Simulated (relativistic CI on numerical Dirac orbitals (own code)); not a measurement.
**Line list: Forbidden lines, Fm45+**

Method of calculation: Dirac-Coulomb-Breit CI, KLI orbitals optimised for each configuration, model QED (radiative potential, 1s self-energy scaled to tabulated hydrogen-like ionisation energies), unscaled Slater integrals (own radial code, finite nucleus).

Configurations in the expansion (outside the closed core [Ar] 3d10): 4s²4p⁶4d¹⁰4f⁹, 4s²4p⁶4d⁹4f¹⁰, 4s²4p⁵4d¹⁰4f¹⁰, 4s²4p⁶4d¹⁰4f⁷5s², 4s4p⁶4d¹⁰4f¹⁰, 4p⁶4d¹⁰4f¹¹, 4p⁶4d¹⁰4f¹⁰5s, 4p⁶4d¹⁰4f⁹5s². Levels of other configurations are missing.

```
λ vac (nm)                      Lower                       Upper  Type   A (s⁻¹)  E lower (cm⁻¹)  E upper (cm⁻¹)
    45.918  4s²4p⁶4d¹⁰4f⁹ ⁴I°15/2 [1]  4s²4p⁶4d¹⁰4f⁹ ⁴H°13/2 [17]    M1  2.88e+04             0.0        217779.4
    52.744   4s²4p⁶4d¹⁰4f⁹ ⁴F°9/2 [2]   4s²4p⁶4d¹⁰4f⁹ ²H°9/2 [19]    M1  5.95e+04         35728.7        225323.8
    53.207  4s²4p⁶4d¹⁰4f⁹ ⁴I°15/2 [1]  4s²4p⁶4d¹⁰4f⁹ ⁴K°17/2 [12]    M1  2.12e+04             0.0        187944.5
    56.570  4s²4p⁶4d¹⁰4f⁹ ⁴G°11/2 [3]   4s²4p⁶4d¹⁰4f⁹ ²H°9/2 [19]    M1  1.76e+04         48551.9        225323.8
    57.367  4s²4p⁶4d¹⁰4f⁹ ⁴G°11/2 [3]  4s²4p⁶4d¹⁰4f⁹ ²I°11/2 [18]    M1  6.51e+04         48551.9        222869.0
    58.980   4s²4p⁶4d¹⁰4f⁹ ²P°3/2 [4]   4s²4p⁶4d¹⁰4f⁹ ⁴P°3/2 [21]    M1  5.38e+04         66444.2        235992.3
    63.637  4s²4p⁶4d¹⁰4f⁹ ⁴I°15/2 [1]   4s²4p⁶4d¹⁰4f⁹ ⁶H°15/2 [8]    M1  9.27e+04             0.0        157140.3
    67.875   4s²4p⁶4d¹⁰4f⁹ ²D°5/2 [5]   4s²4p⁶4d¹⁰4f⁹ ⁴G°7/2 [27]    M1  1.91e+04        109538.1        256867.4
    69.521  4s²4p⁶4d¹⁰4f⁹ ⁴I°15/2 [1]   4s²4p⁶4d¹⁰4f⁹ ⁶H°13/2 [7]    M1  1.01e+05             0.0        143842.3
    70.273   4s²4p⁶4d¹⁰4f⁹ ⁴F°9/2 [2]   4s²4p⁶4d¹⁰4f⁹ ⁶F°9/2 [11]    M1  2.16e+04         35728.7        178030.2
    71.634   4s²4p⁶4d¹⁰4f⁹ ⁴F°9/2 [2]   4s²4p⁶4d¹⁰4f⁹ ⁴F°7/2 [10]    M1  1.02e+05         35728.7        175327.7
    74.721   4s²4p⁶4d¹⁰4f⁹ ²P°3/2 [4]   4s²4p⁶4d¹⁰4f⁹ ⁴D°5/2 [16]    M1  4.90e+04         66444.2        200275.4
    75.248   4s²4p⁶4d¹⁰4f⁹ ⁴F°9/2 [2]   4s²4p⁶4d¹⁰4f⁹ ⁶F°11/2 [9]    M1  2.93e+04         35728.7        168623.4
    77.233  4s²4p⁶4d¹⁰4f⁹ ⁴G°11/2 [3]   4s²4p⁶4d¹⁰4f⁹ ⁶F°9/2 [11]    M1  7.15e+04         48551.9        178030.2
    77.555   4s²4p⁶4d¹⁰4f⁹ ²P°3/2 [4]   4s²4p⁶4d¹⁰4f⁹ ⁴D°1/2 [14]    M1  8.68e+04         66444.2        195384.4
    83.284  4s²4p⁶4d¹⁰4f⁹ ⁴G°11/2 [3]   4s²4p⁶4d¹⁰4f⁹ ⁶F°11/2 [9]    M1  1.38e+04         48551.9        168623.4
    83.654   4s²4p⁶4d¹⁰4f⁹ ²F°7/2 [6]   4s²4p⁶4d¹⁰4f⁹ ⁶P°7/2 [23]    M1  1.60e+04        125422.6        244962.3
    84.536   4s²4p⁶4d¹⁰4f⁹ ²D°5/2 [5]   4s²4p⁶4d¹⁰4f⁹ ⁴G°5/2 [20]    M1  5.50e+04        109538.1        227830.7
    85.452  4s²4p⁶4d¹⁰4f⁹ ⁶H°13/2 [7]  4s²4p⁶4d¹⁰4f⁹ ²H°11/2 [28]    M1  1.44e+04        143842.3        260866.5
    104.94  4s²4p⁶4d¹⁰4f⁹ ⁴G°11/2 [3]   4s²4p⁶4d¹⁰4f⁹ ⁶H°13/2 [7]    M1  6.33e+03         48551.9        143842.3
```

Terms are leading LS components. Brackets give the number of a level in order of energy, since labels repeat. The list gives strong lines, with weight on those to low levels, among the lowest 200 of 2768 levels, so that lines to higher ones, which can be the strongest, are missing. Levels whose partners in the same complex of configurations lie outside the list can be far off, and so can their lines. Rates are taken at the computed energies, electric ones in the length gauge.

At this charge energies of transitions that change n are usually good to better than 1 %, and those within a shell (Δn = 0) to a few per cent.

LS names give the leading component of a level, which can be under half, so a name can repeat, a term be missing and a line seem to break the LS rules.

Timing: the run behind this took 1.5 s of wall time on one thread (processor not recorded).
